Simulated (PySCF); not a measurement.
**cis-RuBr2(CO)4: computed shieldings and shifts**

cis-RuBr2(CO)4, C4Br2O4Ru, point group C2v.

Cartesian coordinates in Å; atom numbers follow the order of the lines, from 1:
```xyz
11

Ru    0.110   -0.007    0.102
Br    0.060    0.035    2.648
C     0.225   -0.039   -1.798
O     0.302   -0.060   -2.931
Br    2.655   -0.051    0.051
C    -1.791    0.023    0.225
O    -2.924    0.040    0.304
C     0.319    1.939    0.256
O     0.483    3.049    0.393
C     0.263   -1.952    0.309
O     0.396   -3.062    0.473
```

GIAO calculations in PySCF 2.14 on the PBE0-D3(BJ)/def2-SVP structure: isolated species, scalar relativity only through the core potential, equivalent atoms averaged; basis pcSseg-1 (def2-TZVP on Ru).

(1) Give the isotropic shieldings (ppm) with PBE0, wB97X-D.

(2) And the chemical shifts, against references computed in the same way?

(3) Which part of the shielding of Br2/Br5 depends on the functional?

Answers

(1) 
```json
{"atoms": "Br2/Br5", "environment": "bromine bonded to Ru", "PBE0": "3164", "wB97X-D": "3269"}
{"atoms": "O9/O11", "environment": "oxygen bonded to C", "PBE0": "-94.1", "wB97X-D": "-96.6"}
{"atoms": "O4/O7", "environment": "oxygen bonded to C", "PBE0": "-74.6", "wB97X-D": "-82.5"}
{"atoms": "C8/C10", "environment": "carbon bonded to O, Ru", "PBE0": "-23.6", "wB97X-D": "-25.5"}
{"atoms": "C3/C6", "environment": "carbon bonded to O, Ru", "PBE0": "-20.7", "wB97X-D": "-25.6"}
{"atoms": "HOMO–LUMO gap (eV)", "environment": "–", "PBE0": "4.87", "wB97X-D": "8.36"}
```

(2) 
| atoms | nucleus, reference | PBE0 | wB97X-D |
| --- | --- | --- | --- |
| Br2/Br5 | $^{79}$Br, HBr | -579 | -693 |
| O9/O11 | $^{17}$O, H2O | 428.6 | 429.8 |
| O4/O7 | $^{17}$O, H2O | 409.2 | 415.7 |
| C8/C10 | $^{13}$C, TMS | 208.0 | 210.1 |
| C3/C6 | $^{13}$C, TMS | 205.1 | 210.1 |

(3) Diamagnetic: PBE0 3119, wB97X-D 3120 ppm; paramagnetic: PBE0 45, wB97X-D 149 ppm. The diamagnetic part, set mainly by inner electrons, hardly moves; the paramagnetic part goes with low-lying magnetically allowed excitations and carries the spread.

Ru is described by an effective core potential, so it has no shielding of its own here; spin–orbit effects on the atoms bonded to it, which can be large, are absent, and the values of these neighbours are rough. Relativistic effects, spin–orbit coupling among them, are left out; they matter for Br and for the light atoms bonded to it. Unscaled 17O shifts of doubly bonded oxygen tend to come out too high, by tens of ppm or more. Experimental scales use liquid or dissolved standards, which lie at an offset from isolated H2O (liquid H2O: subtract about 36 ppm).

Wall times with 11 atoms in the input: PBE0/pcSseg-1 Ru:def2-TZVP NMR shielding, 1.7 min; wB97X-D/pcSseg-1 Ru:def2-TZVP NMR shielding, 1.8 min. They ran on one thread of Arm Neoverse V1. The times give a sense of scale, and aren't a controlled comparison. The hosts were shared with other jobs, which can slow a run.
